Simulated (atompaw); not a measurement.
Building the PAW (atompaw) potential for radium (Ra) (PBEsol, scalar-relativistic).

atompaw 4.2.0.5 was run on this input:

```
Ra 88
GGA-PBESOL scalarrelativistic loggrid 2001 logderivrange -3 5 201
7 7 6 4 0 0
7 0 0.5
7 1 0
6 2 0
0 0 0
c
c
c
c
c
c
v
c
c
c
c
c
v
c
c
c
v
c
2
3.00 2.35 2.05 1.90
y
2.6
n
y
0.65
n
y
0.95
n
custom polynom2 7 10 vanderbiltortho besselshape
bessel
3.00
3.00
3.00
3.00
3.00
3.00
PWSCFOUT
UPFDX 0.0125d0 UPFXMIN -7.d0 UPFZMESH 88.d0
END
```

Command:

```bash
atompaw < Ra.input > Ra.log
```

Resulting log (summary file):

```
Completed calculations for Ra (AE)

 Exchange-correlation type: GGA, Perdew-Burke-Ernzerhof modified (PBEsol)

 Radial integration grid is logarithmic
 r0 =   7.8597703E-05 h =   6.9165979E-03   n =      2001 rmax =   8.0000000E+01

 Scalar relativistic calculation

 AEatom converged in  33 iterations
   nz     =  88.00
   delta  =       1.083539976116E-15

 All Electron Orbital energies:
  n  l      occupancy      energy
  1  0      2.0000000E+00 -7.6599400E+03
  2  0      2.0000000E+00 -1.4082762E+03
  3  0      2.0000000E+00 -3.4981261E+02
  4  0      2.0000000E+00 -8.6293527E+01
  5  0      2.0000000E+00 -1.8479313E+01
  6  0      2.0000000E+00 -3.2285873E+00
  7  0      5.0000000E-01 -7.3920091E-01
  2  1      6.0000000E+00 -1.1862499E+03
  3  1      6.0000000E+00 -2.8747416E+02
  4  1      6.0000000E+00 -6.5905738E+01
  5  1      6.0000000E+00 -1.2387403E+01
  6  1      6.0000000E+00 -1.8654296E+00
  7  1      0.0000000E+00 -4.8372791E-01
  3  2      1.0000000E+01 -2.2979623E+02
  4  2      1.0000000E+01 -4.4180180E+01
  5  2      1.0000000E+01 -5.7435038E+00
  6  2      0.0000000E+00 -6.4697014E-01
  4  3      1.4000000E+01 -2.0692748E+01

 Total energy
   Total                    :   -49935.28598304133629

 ---
 Completed calculations for Ra (SC)

 Exchange-correlation type: GGA, Perdew-Burke-Ernzerhof modified (PBEsol)

 Radial integration grid is logarithmic
 r0 =   7.8597703E-05 h =   6.9165979E-03   n =      2001 rmax =   8.0000000E+01

 Scalar relativistic calculation

 SCatom converged in   1 iterations
   nz     =  88.00
   delta  =       4.872470003264E-18

 Valence Electron Orbital energies:
  n  l      occupancy      energy
   7  0      5.0000000E-01 -7.3920091E-01
   7  1      0.0000000E+00 -4.8372791E-01
   6  2      0.0000000E+00 -6.4697014E-01

 Total energy
   Total                    :   -49935.28598304151092
   Valence                  :     -859.76191796933915

 PAW parameters:
       lmax =            2
         rc =    3.0148020275862750
        irc =         1527
   rc_shape =    2.3502677825783804
    rc_vloc =    2.0608308276290490
    rc_core =    1.9098479366518089
   Vloc: truncated form - Vps(r)=A.sin(qr)/r for r<rc
   Projector type: improved polynomial pseudization + Vanderbilt ortho.
   Bessel compensation charge shape zeroed at   2.3503E+00

 Number of basis functions     6
 No.   n  nodes  l      Energy         Cp coeff         Occ
  1    7    6    0   -0.7392009E+00  0.1380816E+02  0.5000000E+00
  2  999    7    0    0.2600000E+01  0.9779507E-03  0.0000000E+00
  3    7    5    1   -0.4837279E+00  0.6497094E+02  0.0000000E+00
  4  999    6    1    0.6500000E+00  0.1023867E+01  0.0000000E+00
  5    6    3    2   -0.6469701E+00  0.8397409E+00  0.0000000E+00
  6  999    4    2    0.9500000E+00  0.3119550E-01  0.0000000E+00

 Eigenvalues of overlap operator (in the basis of projectors):
    1        4.66561435E-04
    2        7.48181108E-02
    3        4.08525760E+00
    4        7.42734841E+01
    5        1.80548643E+02
    6        2.53099411E+03

 Orbital leakage outside PAW augmentation regions
   orb  is_core?  %out_of_sphere
   1 0    T           0.00
   2 0    T           0.00
   3 0    T           0.00
   4 0    T           0.00
   5 0    T           0.00
   6 0    T           1.81
   7 0    F          82.11
   2 1    T           0.00
   3 1    T           0.00
   4 1    T           0.00
   5 1    T           0.00
   6 1    T           9.60
   7 1    F          93.18
   3 2    T           0.00
   4 2    T           0.00
   5 2    T           0.01
   6 2    F          54.92
   4 3    T           0.00

 Summary of PAW energies
   Total valence energy     :   -859.76191634790530
   Smooth energy            :     12.71816553515584
   One center               :   -872.48008188306119
   Smooth kinetic           :      0.10350673245429
   Vloc energy              :      0.00364201536174
   Smooth exch-corr         :    -12.86738187956089
   One-center xc            :   -846.69182598125383
```

Note: ghost states, extra bound levels that the all-electron valence spectrum of the same l lacks: s at -35.9 eV, p at -25.3 eV. A true bound ghost makes a file unfit for plane-wave use.

The run took about 10 s on one core of a shared server CPU.
